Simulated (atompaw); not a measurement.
## Which change was made? (Po, PAW (atompaw))

| Item | Value |
| --- | --- |
| Element | Po |
| Generator | atompaw 4.2.0.5 |
| Type | PAW |
| Functional | PBE |
| Relativity | scalar-relativistic |
| Frozen core | [Xe] 4f14 |
| Valence charge | 16 |
| Reference configuration | 5d10 6s2 6p4 |
| Partial waves | 6s (bound): rc 2.50 bohr; 6s channel at 1.85 Ry: rc 1.65 bohr; 6p (bound): rc 2.50 bohr; 6p channel at 1.5 Ry: rc 2.50 bohr; 5d (bound): rc 1.15 bohr; 5d channel at -2.05 Ry: rc 1.15 bohr |
| Local potential | bessel scheme, radius 2.00 bohr |
| Core correction | smooth core density matched at 1.75 bohr |
| Augmentation charge | gaussian compensation charge, radius 2.25 bohr; PAW radius 2.50 bohr; waves and projectors: custom rrkj gramschmidtortho |

Cutoffs, loose and tight: the cutoffs (Ry, on a coarse ladder) from which the occupation-weighted sum of valence levels, in a spherical-Bessel basis at the reference potential, stays within 10 and 1 mRy of its value at 400 Ry. They see the waves, projectors and local potential, not the compensation charge or the core.

The base gives: outcome: generated, no UPF (negative core plus compensation charge); cutoff, loose: 90 Ry; cutoff, tight: 160 Ry; bound ghosts: none.

Question: After one change the result is: outcome: generated; cutoff, loose: 70 Ry; cutoff, tight: 140 Ry; bound ghosts: none. Which change was it?
A. waves 6s (bound); 6s channel at 1.85 Ry; 6p (bound); 6p channel at 1.5 Ry; 5d (bound); 5d channel at -2.05 Ry; augmentation gaussian compensation charge, radius 2.25 bohr; PAW radius 2.50 bohr; waves and projectors: bloechl
B. augmentation sinc compensation charge, radius 2.25 bohr; PAW radius 2.50 bohr; waves and projectors: custom rrkj gramschmidtortho
C. core [Kr] 4d10 4f14 5s2, valence charge 22; reference 5p6 5d10 6s2 6p2.5; waves now 6s (bound): rc 1.90 bohr; 6s channel at -0.5 Ry: rc 1.90 bohr; 5p (bound): rc 1.10 bohr; 6p (bound): rc 1.90 bohr; 5d (bound): rc 1.90 bohr; 5d channel at 0.9 Ry: rc 1.90 bohr; local potential bessel scheme, radius 1.80 bohr; core correction smooth core density matched at 1.50 bohr; augmentation gaussian compensation charge, radius 1.55 bohr; PAW radius 1.90 bohr; waves and projectors: custom rrkj gramschmidtortho

Answer: C. The others give: waves 6s (bound); 6s channel at 1.85 Ry; 6p (bound); 6p channel at 1.5 Ry; 5d (bound); 5d channel at -2.05 Ry; augmentation gaussian compensation charge, radius 2.25 bohr; PAW radius 2.50 bohr; waves and projectors: bloechl → outcome: generated; cutoff, loose: 40 Ry; cutoff, tight: 50 Ry; bound ghosts: none | augmentation sinc compensation charge, radius 2.25 bohr; PAW radius 2.50 bohr; waves and projectors: custom rrkj gramschmidtortho → outcome: generated; cutoff, loose: 90 Ry; cutoff, tight: 160 Ry; bound ghosts: none.

Timing: 4 timed runs behind this took 4.2 to 7.2 s of wall time each, on one thread (processor not recorded).
